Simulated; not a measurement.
The same atomization along the group C, Si, Sn.

Isolated molecules relaxed with PBE0-D4/def2-TZVP; ΔE leaves out vibrations. CCSD(T)/CBS is the MP2 limit (def2-TZVPP, def2-QZVPP) plus CCSD(T) − MP2 in def2-TZVPP, frozen cores. This one scheme is used for every species, atoms too. For atomizations the MP2-based limit and the directly extrapolated one differ by several kJ/mol either way, and by 10 to 25 for some Ge, Se and Sn compounds, so smaller differences from it don't rank the levels. Functionals use def2-TZVPP. B3LYP here is the variant with VWN-RPA as its local correlation; programs differ in this. Open shells (•) are unrestricted, without spin–orbit coupling. Spin–orbit coupling would lower the free atoms: a little for C, Cl, Si; clearly for Br; strongly for Sn. def2 core potentials past Kr. For Br, Sn outer-core shells are correlated without core-valence functions, so the limit isn't a true one: a few kJ/mol of doubt a bond, and 10 to 20 or more in all where bonds break to atoms. Scalar relativity is left out up to krypton.

| reaction | PBE-D4 (eV) | PBE0-D4 (eV) | B3LYP-D4 (eV) | RPA@PBE/def2-TZVPP (eV) |
| --- | --- | --- | --- | --- |
| `ClC(Cl)(Br)Br` → 2 Br• + 2 Cl• + C• | 13.62 | 12.92 | 12.20 | 10.53 |
| `Cl[Si](Cl)(Br)Br` → 2 Br• + 2 Cl• + Si• | 15.82 | 15.60 | 15.01 | 13.28 |
| `[Cl][Sn]([Cl])([Br])[Br]` → 2 Br• + 2 Cl• + Sn• | 13.16 | 12.91 | 12.40 | 10.84 |

Give the CCSD(T)/CBS values in the same order. (Estimate.)

The calculation gave: 12.70, 15.66, 13.21 eV.

Largest T1 diagnostic: 0.012, for Si•.

Wall times of runs on species here (5 atoms): PBE-D4/def2-TZVPP single point (3 runs), 1.1 to 2.1 s each; B3LYP-D4/def2-TZVPP single point (3 runs), 2.8 to 6 s each; PBE0-D4/def2-TZVP relaxation (3 runs), 13 to 24 s each; CCSD(T)/def2-TZVPP single point (3 runs), 41 s to 2.7 min each. They ran on 4 threads of AMD EPYC 9R45 or Arm Neoverse V2 (where recorded). Some hosts were shared, so the times are rough. The program was a development build.
